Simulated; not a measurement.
Reaction (redistribution): `FC([SiH3])[SiH2]S` + `F[SiH2]O[SiH](F)F` → `F[SiH](F)O[SiH2]S` + `F[SiH2]C(F)[SiH3]`

Program: an electronic-structure code. Geometries: PBE0-D4/def2-TZVP. ΔE: electronic, gas phase. CBS: MP2 limit from def2 TZ/QZ plus the TZ coupled-cluster correction, frozen cores. DFT in def2-TZVPP. One conformer a species, not always the lowest.

(1) Is it downhill or uphill in electronic energy at CCSD(T)/CBS, and by how much? (Best estimate.)

(2) What do these levels give: r2SCAN-D4, r2SCAN, CCSD/def2-TZVPP, MP2/def2-QZVPP, SCS-MP2/def2-QZVPP, HF/CBS(def2)? (An estimate is asked.)

Largest T1 diagnostic among the species: 0.012.

## Answers

(1) Computed: Uphill: ΔE = +4.3 kcal/mol.

(2) The program gave: r2SCAN-D4 4.2, r2SCAN 4.1, CCSD/def2-TZVPP 4.2, MP2/def2-QZVPP 4.5, SCS-MP2/def2-QZVPP 4.2, HF/CBS(def2) 3.4 kcal/mol.

In def2-TZVPP, CCSD(T) changes the Hartree–Fock value by +1.0 kcal/mol (the triples alone add +0.2 kcal/mol) and MP2 changes it by +1.2 kcal/mol.

Wall-clock times of runs on species here (9 to 12 atoms): PBE0-D4/def2-TZVPP single point (4 runs), 2.4 to 4.9 s each; CCSD(T)/def2-TZVPP single point (4 runs), 95 s to 6.5 min each. They ran on 4 threads of Arm Neoverse V1 or Intel Xeon 6975P-C. The hosts were shared with other jobs. The program was a development build.
